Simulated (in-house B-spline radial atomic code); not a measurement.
Orbital energies and mean radii along the 104-electron series, configuration [Rn] 5f14 6d4. The effective charge is n√(-2ε), a non-relativistic measure. Computed with a radial B-spline atomic code at the basis-set limit: non-relativistic Hartree-Fock, average of the configuration, point nuclei.

For ions that NIST doesn't list, the configuration is carried over from the isoelectronic series.

This level leaves out relativity, spin-orbit splitting included, which matters for heavy ions.

```json
{"ion": "Bh3+", "Z": "107", "energy of 4f (Eh)": "-34.479", "mean radius of 4f (bohr)": "0.26796", "energy of 5d (Eh)": "-9.905", "mean radius of 5d (bohr)": "0.65563", "energy of 5s (Eh)": "-17.852", "mean radius of 5s (bohr)": "0.59547", "energy of 6s (Eh)": "-3.687", "mean radius of 6s (bohr)": "1.3073", "effective charge of 4f": "33.217"}
{"ion": "Hs4+", "Z": "108", "energy of 4f (Eh)": "?", "mean radius of 4f (bohr)": "?", "energy of 5d (Eh)": "?", "mean radius of 5d (bohr)": "?", "energy of 5s (Eh)": "?", "mean radius of 5s (bohr)": "?", "energy of 6s (Eh)": "?", "mean radius of 6s (bohr)": "?", "effective charge of 4f": "?"}
{"ion": "Mt5+", "Z": "109", "energy of 4f (Eh)": "-38.695", "mean radius of 4f (bohr)": "0.26014", "energy of 5d (Eh)": "-12.061", "mean radius of 5d (bohr)": "0.63114", "energy of 5s (Eh)": "-20.369", "mean radius of 5s (bohr)": "0.57785", "energy of 6s (Eh)": "-5.0703", "mean radius of 6s (bohr)": "1.2316", "effective charge of 4f": "35.189"}
{"ion": "Ds6+", "Z": "110", "energy of 4f (Eh)": "-40.928", "mean radius of 4f (bohr)": "0.25639", "energy of 5d (Eh)": "-13.228", "mean radius of 5d (bohr)": "0.61951", "energy of 5s (Eh)": "-21.72", "mean radius of 5s (bohr)": "0.56937", "energy of 6s (Eh)": "-5.8253", "mean radius of 6s (bohr)": "1.1971", "effective charge of 4f": "36.19"}
{"ion": "Rg7+", "Z": "111", "energy of 4f (Eh)": "?", "mean radius of 4f (bohr)": "?", "energy of 5d (Eh)": "?", "mean radius of 5d (bohr)": "?", "energy of 5s (Eh)": "?", "mean radius of 5s (bohr)": "?", "energy of 6s (Eh)": "?", "mean radius of 6s (bohr)": "?", "effective charge of 4f": "?"}
{"ion": "Cn8+", "Z": "112", "energy of 4f (Eh)": "-45.628", "mean radius of 4f (bohr)": "0.24923", "energy of 5d (Eh)": "-15.726", "mean radius of 5d (bohr)": "0.5974", "energy of 5s (Eh)": "-24.587", "mean radius of 5s (bohr)": "0.55304", "energy of 6s (Eh)": "-7.4498", "mean radius of 6s (bohr)": "1.1342", "effective charge of 4f": "38.211"}
```

Task: Fill in the row of Hs4+.

Result: energy of 4f (Eh): -36.544; mean radius of 4f (bohr): 0.26399; energy of 5d (Eh): -10.952; mean radius of 5d (bohr): 0.64317; energy of 5s (Eh): -19.078; mean radius of 5s (bohr): 0.58655; energy of 6s (Eh): -4.3563; mean radius of 6s (bohr): 1.2683; effective charge of 4f: 34.197.

Task: Fill in the row of Rg7+.

Result: energy of 4f (Eh): -43.24; mean radius of 4f (bohr): 0.25276; energy of 5d (Eh): -14.451; mean radius of 5d (bohr): 0.60826; energy of 5s (Eh): -23.126; mean radius of 5s (bohr): 0.5611; energy of 6s (Eh): -6.619; mean radius of 6s (bohr): 1.1646; effective charge of 4f: 37.198.

Task: How does the screening of 4f change?

Result: Z less the effective charge goes from 73.78 at Z = 107 to 73.79 at Z = 112.

Time and hardware: 6 timed runs behind this needed 0.1 to 0.17 s of wall time each (median 0.12 s), on one thread (processor not recorded).
